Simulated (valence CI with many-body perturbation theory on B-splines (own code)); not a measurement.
# Level structure of Cf XCIV

Calculated by configuration interaction combined with many-body perturbation theory (CI+MBPT): three valence electrons over a frozen Dirac-Fock core [He], a basis of 11 s, 11 p, 9 d, 7 f, 5 g, 2 h, 1 i functions for each j, with the one-electron correlation potential Σ1 (screened to all orders), the two-electron term Σ2, the three-electron term Σ3, Breit, model QED; selected single and double excitations, second order for the rest (own B-spline code, finite nucleus).

The last digits are not significant, and no measured levels were compared; by estimate large intervals hold to a few tenths of a per cent, small ones and those within an open d or f shell to about a per cent.

Levels 1 to 45 of 118, with energies above the lowest level, (2s^2 2p1/2) J=1/2. "Leading %" is the weight of the configuration and term that name the level; weights of strongly mixed levels are sums over their largest components and can fall short. In the jj column 3d3/2^4 stands for four electrons in 3d with j = 3/2.

```
No.  Configuration  Term    J  E (Ry)  Leading %      g  Second component              Leading jj
  1          2s²2p   ²P°  1/2     0.0        100  0.566                        2s^2 2p1/2 (100 %)
  2          2s2p²    ⁴P  1/2    33.5         46  1.933     33 % 2s2p² ²S      2s 2p1/2^2 (100 %)
  3          2s²2p   ²P°  3/2   411.8         99  1.267                         2s^2 2p3/2 (99 %)
  4          2s2p²    ⁴P  3/2   435.4         89  1.580      8 % 2s2p² ²D  2s 2p1/2 2p3/2 (100 %)
  5          2s2p²    ²D  5/2   438.5         65  1.260     35 % 2s2p² ⁴P  2s 2p1/2 2p3/2 (100 %)
  6          2s2p²    ²D  3/2   447.1         60  0.947     39 % 2s2p² ²P  2s 2p1/2 2p3/2 (100 %)
  7          2s2p²    ²P  1/2   447.3         67  1.275     33 % 2s2p² ⁴P  2s 2p1/2 2p3/2 (100 %)
  8            2p³   ²P°  3/2   481.1         50  1.273      27 % 2p³ ²D°    2p1/2^2 2p3/2 (99 %)
  9          2s2p²    ⁴P  5/2   848.7         65  1.390     34 % 2s2p² ²D      2s 2p3/2^2 (100 %)
 10          2s2p²    ²S  1/2   860.8         67  1.892     21 % 2s2p² ⁴P      2s 2p3/2^2 (100 %)
 11          2s2p²    ²P  3/2   860.9         57  1.140     33 % 2s2p² ²D      2s 2p3/2^2 (100 %)
 12            2p³   ⁴S°  3/2   887.1         56  1.408      44 % 2p³ ²D°   2p1/2 2p3/2^2 (100 %)
 13            2p³   ²D°  5/2   888.4        100  1.127                     2p1/2 2p3/2^2 (100 %)
 14            2p³   ²P°  1/2   895.2        100  0.566                     2p1/2 2p3/2^2 (100 %)
 15            2p³   ²P°  3/2  1304.1         50  1.263      28 % 2p³ ²D°         2p3/2^3 (100 %)
 16          2s²3s    ²S  1/2  1563.2         98  1.961                            2s^2 3s (98 %)
 17          2s²3p   ²P°  1/2  1573.6         97  0.633                         2s^2 3p1/2 (97 %)
 18         2s2p3s   ⁴P°  1/2  1585.4         86  2.342   13 % 2s2p3s ²P°      2s 2p1/2 3s (99 %)
 19         2s2p3s   ⁴P°  3/2  1587.9         57  1.482   43 % 2s2p3s ²P°     2s 2p1/2 3s (100 %)
 20         2s2p3s   ²P°  1/2  1591.9         96  0.613                        2s 2p1/2 3s (99 %)
 21         2s2p3p    ⁴D  1/2  1594.1         72  0.222    22 % 2s2p3p ²P  2s 2p1/2 3p1/2 (100 %)
 22         2s2p3p    ⁴D  3/2  1596.5         38  1.037    36 % 2s2p3p ²D  2s 2p1/2 3p1/2 (100 %)
 23         2s2p3p    ⁴P  1/2  1602.7         44  1.852    32 % 2s2p3p ²S   2s 2p1/2 3p1/2 (99 %)
 24          2p²3s    ⁴P  1/2  1624.3         44  1.964     32 % 2p²3s ²S       2p1/2^2 3s (98 %)
 25          2p²3p   ²P°  1/2  1632.1         47  0.624    37 % 2p²3p ⁴D°    2p1/2^2 3p1/2 (98 %)
 26          2s²3p   ²P°  3/2  1695.3         99  1.305                         2s^2 3p3/2 (99 %)
 27          2s²3d    ²D  3/2  1701.0         98  0.771                         2s^2 3d3/2 (98 %)
 28         2s2p3p    ⁴P  3/2  1717.4         32  1.374    26 % 2s2p3p ⁴D  2s 2p1/2 3p3/2 (100 %)
 29         2s2p3p    ²D  5/2  1720.1         43  1.279    40 % 2s2p3p ⁴D   2s 2p1/2 3p3/2 (99 %)
 30         2s2p3p    ²D  3/2  1720.8         42  1.217    26 % 2s2p3p ²P  2s 2p1/2 3p3/2 (100 %)
 31         2s2p3p    ²P  1/2  1721.1         45  1.345    21 % 2s2p3p ²S  2s 2p1/2 3p3/2 (100 %)
 32         2s2p3d   ⁴F°  3/2  1722.2         66  0.580   14 % 2s2p3d ²D°  2s 2p1/2 3d3/2 (100 %)
 33         2s2p3d   ²F°  5/2  1724.9         38  0.963   36 % 2s2p3d ⁴F°  2s 2p1/2 3d3/2 (100 %)
 34         2s2p3d   ²P°  3/2  1726.4         30  1.092   26 % 2s2p3d ²D°  2s 2p1/2 3d3/2 (100 %)
 35         2s2p3d   ⁴D°  1/2  1726.8         51  0.454   43 % 2s2p3d ²P°  2s 2p1/2 3d3/2 (100 %)
 36          2s²3d    ²D  5/2  1729.8         98  1.174                         2s^2 3d5/2 (98 %)
 37         2s2p3d   ⁴P°  5/2  1751.4         32  1.282   31 % 2s2p3d ⁴D°  2s 2p1/2 3d5/2 (100 %)
 38          2p²3p   ²P°  3/2  1753.9         17  1.221   14 % 2s2p3d ²D°    2p1/2^2 3p3/2 (53 %)
 39         2s2p3d   ²F°  7/2  1754.0         43  1.193   34 % 2s2p3d ⁴F°  2s 2p1/2 3d5/2 (100 %)
 40         2s2p3d   ²F°  5/2  1755.1         43  1.069   28 % 2s2p3d ²D°  2s 2p1/2 3d5/2 (100 %)
 41         2s2p3d   ²D°  3/2  1756.8         16  1.222   15 % 2s2p3d ²P°   2s 2p1/2 3d5/2 (53 %)
 42          2p²3d    ²D  3/2  1759.7         44  0.770     31 % 2p²3d ⁴F    2p1/2^2 3d3/2 (99 %)
 43          2p²3d    ²D  5/2  1789.0         38  1.174     17 % 2p²3d ⁴D    2p1/2^2 3d5/2 (99 %)
 44         2s2p3s   ⁴P°  5/2  1998.8        100  1.533                       2s 2p3/2 3s (100 %)
 45         2s2p3s   ²P°  3/2  2002.0         74  1.356   26 % 2s2p3s ⁴P°     2s 2p3/2 3s (100 %)
```

The ionisation energy to 2s² ¹S0 of the next ion comes out as 37107 eV (NIST: 37100 ± 400 eV (theoretical)). All 118 levels together are meant to be complete up to 2183.1 Ry.

The run behind this took 2.3 min (wall time) on one thread of Arm Neoverse V1. The host was shared, so the time is rough.
